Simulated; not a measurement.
Reaction (ligand exchange at the Si–O bond): `BO[SiH3]` + `C[O][Zn][OH]` → `C[O][Zn][O][SiH3]` + `BO`

Isolated molecules relaxed with PBE0-D4/def2-TZVP; ΔE leaves out vibrations. CBS: MP2 limit from def2 TZ/QZ plus the TZ coupled-cluster correction, frozen cores. This one scheme is used for every species. Functionals use def2-TZVPP. B3LYP here is the variant with VWN-RPA as its local correlation; programs differ in this. Scalar relativity is left out up to krypton. Each species was taken in one conformer, which may not be the lowest.

`BO[SiH3]`:

Z-matrix (Å, degrees):
```
Si
O 1 1.658
H 1 1.482 2 107.9
H 1 1.482 2 107.9 3 -118.9
H 1 1.485 2 110.1 3 120.6
B 2 1.347 1 132.3 3 -120.7
H 6 1.199 2 118.0 1 180.0
H 6 1.204 2 120.0 1 0.0
```

`C[O][Zn][OH]`:

```xyz
8

C     1.010   -0.335   -1.130
O     0.473    0.713   -0.369
Zn   -0.828    0.564    0.811
O    -2.198    0.573    1.924
H     1.790    0.074   -1.781
H     0.264   -0.819   -1.775
H     1.474   -1.115   -0.512
H    -1.985    0.347    2.831
```

`C[O][Zn][O][SiH3]`:

Cartesian coordinates in Å:
```
C 0.678 0.657 -2.726
O -0.414 0.050 -2.090
Zn -0.662 -0.060 -0.352
O -1.097 -0.218 1.341
Si -0.502 -0.627 2.795
H 1.635 0.180 -2.476
H 0.765 1.727 -2.494
H 0.539 0.566 -3.808
H -1.627 -0.857 3.740
H 0.367 0.452 3.347
H 0.319 -1.871 2.725
```

`BO`:

```xyz
5

B    -0.351    0.029    0.230
O     0.974   -0.076    0.010
H    -0.708    0.063    1.371
H    -1.123    0.084   -0.690
H     1.208   -0.099   -0.921
```

```tsv
level	ΔE (kcal/mol)
PBE0-D4	-6.5
B3LYP-D4	-6.0
BLYP	-5.1
HF/def2-SVP	-11.9
MP2/def2-TZVPP	-6.7
HF/CBS(def2)	-7.8
MP2/CBS(def2)	-6.1
CCSD/CBS(def2)	-6.5
```

(1) What does CCSD(T)/CBS give? (Best estimate.)

Largest T1 diagnostic among the species: 0.017.

Results:

(1) The program gave: -6.4 kcal/mol. The listed levels differ from it by -0.1, 0.4, 1.3, -5.5, -0.3, -1.4, 0.3, -0.1 kcal/mol.

From BLYP to BHLYP (50 % exact exchange), in def2-TZVPP and without D4, ΔE moves by −1.6 kcal/mol. Leaving LDA and LC-ωPBE aside and taking each functional with its dispersion term where it has one, the values, not all of them listed here, spread over 1.8 kcal/mol, from PBE-QIDH to BLYP-D4.

CCSD(T)/CBS has its own doubt, a few kJ/mol, so smaller differences from it don't rank the levels.

Wall-clock times of runs on species here (5 to 11 atoms): CCSD(T)/def2-SVP single point (2 runs), 0.3 to 0.6 s each on 2 to 4 threads; PBE0-D4/def2-TZVPP single point (4 runs), 0.65 to 2.2 s each on 2 to 4 threads, plus one NVIDIA H100 GPU for one of the runs; CCSD(T)/def2-TZVPP single point (2 runs), 2.5 to 11 s each on 2 to 4 threads; PBE0-D4/def2-TZVP vibrational analysis (4 runs), 13 to 81 s each on 2 to 4 threads, plus one NVIDIA H100 GPU for one of the runs. They ran on various AMD EPYC and Arm Neoverse processors (where recorded). Some hosts and some GPUs were shared, and the program was a development build.
